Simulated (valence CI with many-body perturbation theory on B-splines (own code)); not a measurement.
Fr14+: what each term of the Hamiltonian does

Calculated by configuration interaction combined with many-body perturbation theory (CI+MBPT): five valence electrons over a frozen Dirac-Fock core [Xe] 4f14, a basis of 7 s, 7 p, 8 d, 6 f, 4 g, 1 h functions for each j, with the one-electron correlation potential Σ1, the two-electron term Σ2, the three-electron term Σ3, Breit, model QED; selected CI, second order for the rest (own B-spline code, finite nucleus).

No measured spectrum was set against this ion. As an estimate, terms of the open shell hold to 2 to 4 % of their energy, and close levels can change places. Among the levels kept, up to 310 cm⁻¹ of a level comes from second order outside the variational space, and about a tenth of that is noise between levels of different J, which matters for small intervals. The list stops below the first excitations out of the core. Only levels of the ground parity were solved; by the run's estimate the other parity begins above the list, which can be wrong where configurations are misplaced.

Each rung adds one term. CI alone is the Dirac-Coulomb CI over the frozen core; QED comes last and gives the full result, which names the levels. Energies are above (5d3/2^4 5d5/2) J=5/2 on the same rung, in cm⁻¹.

Levels are named by their leading jj configuration (3d3/2^4 stands for four electrons in 3d with j = 3/2), which in mixed levels can hold well under half, so a name can repeat and another be missing. Letters in brackets count levels of one name in rising energy.

```csv
Level,CI alone,+ Σ1,+ Σ2,+ Σ3,+ Breit,Full
(5d3/2^3 5d5/2^2) J=5/2 [a],32273,33029,33048,33131,32545,32639
(5d3/2^3 5d5/2^2) J=7/2 [a],51386,52256,51374,51102,50455,50556
(5d3/2^3 5d5/2^2) J=3/2 [a],52117,52986,53215,52796,52193,52294
(5d3/2^3 5d5/2^2) J=11/2,56142,57063,55370,55149,54403,54506
(5d3/2^3 5d5/2^2) J=9/2,60632,61609,60167,59854,59113,59223
(5d3/2^3 5d5/2^2) J=5/2 [b],62195,63266,62688,62308,61516,61640
(5d3/2^3 5d5/2^2) J=1/2,64157,65220,65727,65238,64502,64625
(5d3/2^3 5d5/2^2) J=7/2 [b],72531,73509,72190,71352,70662,70769
(5d3/2^2 5d5/2^3) J=5/2 [a],82391,84060,84897,84648,83418,83617
(5d3/2^3 5d5/2^2) J=3/2 [b],87025,88250,89163,88462,87630,87769
(5d3/2^2 5d5/2^3) J=7/2 [a],92403,94271,94003,93642,92232,92452
(5d3/2^2 5d5/2^3) J=11/2,96340,98253,96781,96558,95080,95302
(5d3/2^2 5d5/2^3) J=9/2 [a],98530,100397,99519,99114,97696,97914
(5d3/2^2 5d5/2^3) J=1/2 [a],99066,101035,101618,101149,99745,99976
(5d3/2^2 5d5/2^3) J=3/2 [a],101919,103870,105652,105071,103657,103888
(5d3/2^2 5d5/2^3) J=13/2,105910,107889,105663,105348,103774,104000
(5d3/2^2 5d5/2^3) J=5/2 [b],105956,107889,107854,107246,105839,106064
(5d3/2^2 5d5/2^3) J=9/2 [b],115196,117156,117411,116690,115227,115454
(5d3/2^2 5d5/2^3) J=7/2 [b],118708,120701,119694,118851,117358,117587
(5d3/2^2 5d5/2^3) J=5/2 [c],118595,120572,121179,120373,118967,119196
(5d3/2^2 5d5/2^3) J=3/2 [b],124697,126595,126034,124391,123051,123267
(5d3/2^2 5d5/2^3) J=1/2 [b],128713,130679,130899,129663,128270,128499
(5d3/2^2 5d5/2^3) J=7/2 [c],129171,131225,131493,130504,129001,129236
(5d3/2^2 5d5/2^3) J=9/2 [c],141218,143367,142583,141495,139945,140187
(5d3/2 5d5/2^4) J=5/2 [a],138929,141804,144183,143458,141325,141670
(5d3/2 5d5/2^4) J=7/2 [a],152027,155013,156698,155819,153587,153941
(5d3/2 5d5/2^4) J=3/2 [a],156177,159036,160966,160009,158006,158336
(5d3/2 5d5/2^4) J=11/2,157512,160544,161140,160432,158118,158473
(5d3/2^2 5d5/2^3) J=5/2 [d],161988,164414,165244,163758,162083,162356
(5d3/2^2 5d5/2^3) J=3/2 [c],164448,166482,165693,163832,162377,162616
(5d3/2 5d5/2^4) J=9/2,168827,171736,171759,170515,168330,168672
```

Question: How does the ionisation energy move along the ladder, and which term matters most?

Answer: CI alone 290.55, + Σ1 292.33, + Σ2 294.10, + Σ3 294.13, + Breit 294.11, + QED 294.12 eV. The largest step is Σ1, 1.79 eV, with Σ2 about as large (1.77). NIST lists 293 ± 3 eV (theoretical).

Cost: the run behind this needed 9.7 min of wall time on one thread of Arm Neoverse V1. The host was shared with other jobs, which can slow a run.
